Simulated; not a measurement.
**Energy profile**

The step: CH₇NSi ([CH3][NH][SiH3]) + NH₃ → SiNH₅ ([NH2][SiH3]) + CH₅N ([CH3][NH2]); bonds formed: Si1–N8, N2–H7; bonds broken: Si1–N2, H7–N8 (atoms numbered as in the saddle structure below).

| atom | x (Å) | y (Å) | z (Å) |
| --- | --- | --- | --- |
| Si1 | -0.8196 | 0.8088 | 0.4150 |
| N2 | -0.0548 | -0.8040 | -0.2469 |
| C3 | 0.3976 | -0.7771 | -1.6312 |
| H4 | -1.8628 | 0.8185 | -0.7106 |
| H5 | -0.1344 | 2.0824 | 0.0329 |
| H6 | -1.7781 | 0.7365 | 1.5612 |
| H7 | 0.6993 | -0.5765 | 0.6899 |
| N8 | 0.7151 | 0.3869 | 1.6552 |
| H9 | -0.6779 | -1.5890 | -0.0878 |
| H10 | -0.4154 | -0.4899 | -2.3051 |
| H11 | 0.7911 | -1.7482 | -1.9381 |
| H12 | 1.1950 | -0.0381 | -1.7326 |
| H13 | 1.4610 | 1.0693 | 1.6942 |
| H14 | 0.4838 | 0.1204 | 2.6039 |

Electronic energies by CCSD(T) at an estimated basis limit (MP2 extrapolated from triple and quadruple zeta, plus CCSD(T) − MP2 in triple zeta), on PBE0-D4/def2-TZVP structures; CH10N2Si, singlet; no counterpoise correction. Computed with an electronic-structure code (basis: def2-TZVPP and def2-QZVPP); correlated methods freeze the cores. Extrapolation: Hartree–Fock as exp(−7.88 √X), correlation as X^−2.97.

Q: Give the profile in kJ/mol, counted from the separated reactants. (An estimate is asked for; the value comes from the calculation.)

A: By the calculation:
```json
{"point": "separated: CH7NSi (linked as [CH3][NH][SiH3]; Si1, N2, C3, H4, H5, H6, H9, H10, H11, H12; singlet) + NH3 (H7, N8, H13, H14; singlet)", "kJ/mol": "0.0"}
{"point": "start structure", "kJ/mol": "-13.2"}
{"point": "saddle", "kJ/mol": "125.5"}
{"point": "end structure", "kJ/mol": "-18.4"}
{"point": "separated: SiNH5 (linked as [NH2][SiH3]; Si1, H4, H5, H6, N8, H13, H14; singlet) + CH5N (linked as [CH3][NH2]; N2, C3, H7, H9, H10, H11, H12; singlet)", "kJ/mol": "3.3"}
```

The T1 diagnostic stays at or below 0.010.

For scale, one of the runs: CCSD(T)/def2-TZVPP, 275 basis functions, launched by `dft run in.yaml --threads 8 --pin off --events-out ev --progress --plain --max-ram 19148MiB`. Hardware: 8 CPU threads of an Intel Xeon Platinum 8488C, shared host. Wall time 56 s; peak host memory 7.5 GiB.
